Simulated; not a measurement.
Geometry optimisation, DFT PBEsol, scalar-relativistic, plane waves, PAW.

Input file:

```yaml
crystal:
  lattice:
    - [6.32, 0.0, 0.0]
    - [4.74, 6.703372, 0.0]
    - [0.0, 0.0, 17.703372]
  atoms:
    - { symbol: W, position: [-0.25, 0.3333333, 0.0564864] }
    - { symbol: W, position: [0.25, 0.3333333, 0.0564864] }
    - { symbol: W, position: [-0.25, 0.6666667, 0.0564864] }
    - { symbol: W, position: [0.25, 0.6666667, 0.0564864] }
    - { symbol: W, position: [-0.25, 1.0, 0.0564864] }
    - { symbol: W, position: [0.25, 1.0, 0.0564864] }
    - { symbol: W, position: [0.0, 0.0, 0.1827029] }
    - { symbol: W, position: [0.5, 0.0, 0.1827029] }
    - { symbol: W, position: [0.0, 0.3333333, 0.1827029] }
    - { symbol: W, position: [0.5, 0.3333333, 0.1827029] }
    - { symbol: W, position: [0.0, 0.6666667, 0.1827029] }
    - { symbol: W, position: [0.5, 0.6666667, 0.1827029] }
    - { symbol: W, position: [-0.25, 0.3333333, 0.3089194] }
    - { symbol: W, position: [0.25, 0.3333333, 0.3089194] }
    - { symbol: W, position: [-0.25, 0.6666667, 0.3089194] }
    - { symbol: W, position: [0.25, 0.6666667, 0.3089194] }
    - { symbol: W, position: [-0.25, 1.0, 0.3089194] }
    - { symbol: W, position: [0.25, 1.0, 0.3089194] }
    - { symbol: W, position: [0.0, 0.0, 0.4351359] }
    - { symbol: W, position: [0.5, 0.0, 0.4351359] }
    - { symbol: W, position: [0.0, 0.3333333, 0.4351359] }
    - { symbol: W, position: [0.5, 0.3333333, 0.4351359] }
    - { symbol: W, position: [0.0, 0.6666667, 0.4351359] }
    - { symbol: W, position: [0.5, 0.6666667, 0.4351359] }
    - { symbol: Mg, position: [0.8317116, 0.5503429, 0.5904735] }
basis:
  ecutwfc: 420.0
kpoints:
  mp_grid: { grid: [3, 2, 1] }
hamiltonian:
  xc: pbesol
scf:
  occupations: { method: fermi_dirac, width: 0.15 }
  lower_state_search: "off"
relax:
  f_tol: 0.08
  max_steps: 25
  adjacent_minimum: "off"
  constraints: [{ sites: [0, 1, 2, 3, 4, 5] }]
```

Launched with:

```bash
$ dft run input.yaml --threads 4 --pin off --max-ram 10240MiB --backend cpu --events-out ev --progress --plain --runs-dir out
```

Problem. Where does it end, and by what steps?

Solution. The forces met the threshold. Limits of this set-up: coarse k mesh, thin slab, slab without dipole correction, a typed lattice constant that wasn't relaxed here. After 6 steps the energy has fallen by 0.750 eV; Mg25 moved furthest, 0.98 Å. Joined: W20–Mg25 (4.08 → 3.15 Å).

```json
{"step": "0", "energy less start (eV)": "0.0000", "largest force component (eV/Å)": "1.301", "accepted": "yes"}
{"step": "1", "energy less start (eV)": "-0.1931", "largest force component (eV/Å)": "1.099", "accepted": "yes"}
{"step": "2", "energy less start (eV)": "-0.5399", "largest force component (eV/Å)": "0.616", "accepted": "yes"}
{"step": "3", "energy less start (eV)": "-0.6405", "largest force component (eV/Å)": "0.279", "accepted": "yes"}
{"step": "4", "energy less start (eV)": "-0.7002", "largest force component (eV/Å)": "0.211", "accepted": "yes"}
{"step": "5", "energy less start (eV)": "-0.7352", "largest force component (eV/Å)": "0.121", "accepted": "yes"}
{"step": "6", "energy less start (eV)": "-0.7502", "largest force component (eV/Å)": "0.023", "accepted": "yes"}
```

```xyz
25
Lattice="6.3200 0.0000 0.0000 4.7400 6.7034 0.0000 0.0000 0.0000 17.7034" Properties=species:S:1:pos:R:3
W 0.000 2.234 1.000
W 3.160 2.234 1.000
W 1.580 4.469 1.000
W 4.740 4.469 1.000
W 3.160 6.703 1.000
W 6.320 6.703 1.000
W 0.000 -0.002 3.164
W 3.160 0.000 3.165
W 1.580 2.232 3.166
W 4.740 2.234 3.165
W 3.159 4.467 3.164
W 6.321 4.469 3.164
W -0.002 2.224 5.404
W 3.163 2.220 5.408
W 1.580 4.466 5.400
W 4.740 4.465 5.383
W 3.162 6.705 5.402
W 6.318 6.712 5.409
W 0.005 0.010 7.580
W 3.155 -0.022 7.611
W 1.585 2.244 7.610
W 4.735 2.215 7.578
W 3.192 4.468 7.554
W 6.289 4.465 7.554
Mg 7.900 4.419 9.798
```

Whether the end is a true minimum wasn't checked by a vibrational analysis.

Time of the run: 76 s on 4 threads of Intel(R) Xeon(R) Platinum 8488C (Sapphire Rapids), on a shared host, peak memory 2.6 GiB.
